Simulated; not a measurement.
Reactions of `FC1C[SiH]1F`.

Gas-phase electronic energies from the program, PBE0-D4/def2-TZVP geometries. CCSD(T)/CBS adds triple-zeta CCSD(T) − MP2 to the extrapolated MP2 energy (def2 sets, frozen cores). This one scheme is used for every species, atoms too. Functionals use def2-TZVPP. B3LYP here is the variant with VWN-RPA as its local correlation; programs differ in this. No spin–orbit coupling; open shells (•) take unrestricted orbitals. Spin–orbit coupling would lower the free atoms: a little for C, F, Si. For Br outer-core shells are correlated without core-valence functions, so the limit isn't a true one: a few kJ/mol of doubt a bond, and 10 to 20 or more in all where bonds break to atoms. Scalar relativity is left out up to krypton. Each species was taken in one conformer, which may not be the lowest.

```tsv
reaction	CCSD(T)/CBS(def2) (eV)
`F[C@H]1C[Si@@H]1F` → `C=C[SiH](F)F`	?
`F[C@H]1C[Si@@H]1F` + HCl → `F[Si@H]1C[C@@H]1Cl` + H–F	?
`F[C@H]1C[Si@@H]1F` + H₂ → `FC1C[SiH2]1` + H–F	?
`F[C@H]1C[Si@@H]1F` + BH₃ → `B[Si@@H]1C[C@H]1F` + H–F	1.16
`F[C@H]1C[Si@@H]1F` + SiH₄ → `F[C@H]1C[Si@H]1[SiH3]` + H–F	1.11
`F[C@H]1C[Si@@H]1F` + HCl → `F[C@H]1C[Si@@H]1Cl` + H–F	0.29
`F[C@H]1C[Si@@H]1F` → 2 C• + 2 F• + 4 H• + Si•	35.71
`F[C@H]1C[Si@@H]1F` + H₂ → `F[SiH]1CC1` + H–F	-1.33
`F[C@H]1C[Si@@H]1F` + CH₄ → `C[Si@H]1C[C@H]1F` + H–F	1.26
`F[C@H]1C[Si@@H]1F` + HBr → `F[C@H]1C[Si@@H]1Br` + H–F	0.28
```

(1) Fill in the missing values. (Estimate.)

Largest T1 diagnostic: 0.017, for `B[Si@@H]1C[C@H]1F`.

## Answers

(1) Computed: `F[C@H]1C[Si@@H]1F` → `C=C[SiH](F)F`: -3.24 eV; `F[C@H]1C[Si@@H]1F` + HCl → `F[Si@H]1C[C@@H]1Cl` + H–F: -0.42 eV; `F[C@H]1C[Si@@H]1F` + H₂ → `FC1C[SiH2]1` + H–F: +1.03 eV.

Wall-clock times of runs on species here (2 to 12 atoms): PBE0-D4/def2-TZVPP single point (17 runs), 0.05 to 4.4 s each on 2 to 4 threads; PBE0-D4/def2-TZVP vibrational analysis (11 runs), 0.15 s to 3.5 min each on 2 threads; PBE0-D4/def2-TZVP relaxation (17 runs), 0.15 to 66 s each on 2 to 4 threads; CCSD(T)/def2-TZVPP single point (17 runs), 0.1 s to 3.7 min each on 2 to 4 threads. They ran on various AMD EPYC, Arm Neoverse and Intel Xeon processors (where recorded). Some hosts were shared, and the program was a development build.
